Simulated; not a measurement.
Reactions of CH₉BOSi₂, SMILES `C[SiH2]BO[SiH3]`.

Calculated with an electronic-structure code (gas phase, PBE0-D4/def2-TZVP geometries, no zero-point term in ΔE). CBS: MP2 limit from def2 TZ/QZ plus the TZ coupled-cluster correction, frozen cores. This one scheme is used for every species. Double bonds are as drawn, so ΔE can hold a change between cis and trans. For Br outer-core shells are correlated without core-valence functions, which leaves a few kJ/mol of doubt a bond. Scalar relativity is left out up to krypton. Each species was taken in one conformer, which may not be the lowest.

(1) Order these by ΔE at CCSD(T)/CBS, lowest first. (An estimate is asked.)
A. `C[SiH2]BO[SiH3]` → `[SiH3]BOC[SiH3]`
B. `C[SiH2]BO[SiH3]` + NH₃ → `C[SiH2]BN` + `O[SiH3]`
C. `C[SiH2]BO[SiH3]` + HBr → `C[SiH2]BBr` + `O[SiH3]`
D. `C[SiH2]BO[SiH3]` + `FC(F)(F)O[SiH3]` → `C[SiH2]C(F)(F)F` + `[SiH3]OBO[SiH3]`
E. `C[SiH2]BO[SiH3]` + `B/C=C/O` → `B/C=C/O[SiH3]` + `C[SiH2]BO`
F. `C[SiH2]BO[SiH3]` + `C[SiH](S)Cl` → `C[SiH2]S[SiH](C)Cl` + `BO[SiH3]`
G. `C[SiH2]BO[SiH3]` + `[NH2][AlH2]` → `[AlH2][NH][SiH3]` + `C[SiH2]BO`
H. `C[SiH2]BO[SiH3]` → `BOC([SiH3])[SiH3]`

Largest T1 diagnostic: 0.015, for `[SiH3]BOC[SiH3]`.

Answers

(1) D (-42.0 kcal/mol), F (-24.0 kcal/mol), B (-2.7 kcal/mol), E (+1.7 kcal/mol), G (+6.5 kcal/mol), C (+8.7 kcal/mol), H (+41.2 kcal/mol), A (+45.0 kcal/mol).

Wall times of runs on species here (2 to 15 atoms): PBE0-D4/def2-TZVP relaxation (19 runs), 2.4 to 70 s each on 2 to 4 threads, plus one NVIDIA H100 GPU for one of the runs; PBE0-D4/def2-TZVP vibrational analysis (13 runs), 3.5 s to 3.8 min each on 2 to 4 threads. They ran on various AMD EPYC, Arm Neoverse and Intel Xeon processors (where recorded). Some hosts and some GPUs were shared with other jobs. The program was a development build.
